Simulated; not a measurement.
Here is a job for the program.
Input:
```yaml
crystal:
  periodic: [false, false, false]
  atoms:
    - {symbol: C, position_ang: [-1.43904182, 0.84595927, -0.02512524]}
    - {symbol: C, position_ang: [-0.62941912, -0.39779366, -0.25262934]}
    - {symbol: S, position_ang: [1.12093642, -0.32276953, 0.12537437]}
    - {symbol: H, position_ang: [-2.47668716, 0.65734324, -0.29457637]}
    - {symbol: H, position_ang: [-1.08365230, 1.68105082, -0.62984764]}
    - {symbol: H, position_ang: [-1.41735694, 1.16234491, 1.01832992]}
    - {symbol: H, position_ang: [-1.02183050, -1.25009889, 0.32381392]}
    - {symbol: H, position_ang: [-0.69358380, -0.73987672, -1.29740673]}
    - {symbol: H, position_ang: [1.16889363, 0.96455548, 0.54022447]}
basis:
  gaussian:
    orbitals: pcseg-2
hamiltonian:
  xc: r2scan
total_charge: 1
magnetization: {spin_polarized: true, initial_magnetization: 1}
```

### Question
Give the <S^2> at the level R2SCAN/pcseg-2 run with an electronic-structure code.

### Answer
0.757

### Question
What number of basis functions does R2SCAN/pcseg-2 give?

### Answer
178

### Question
Estimate the total energy that R2SCAN/pcseg-2 returns for this input.

### Answer
-477.6471 Eh

### Question
Roughly what does it cost on one core?

### Answer
around 12 core-seconds (rough).
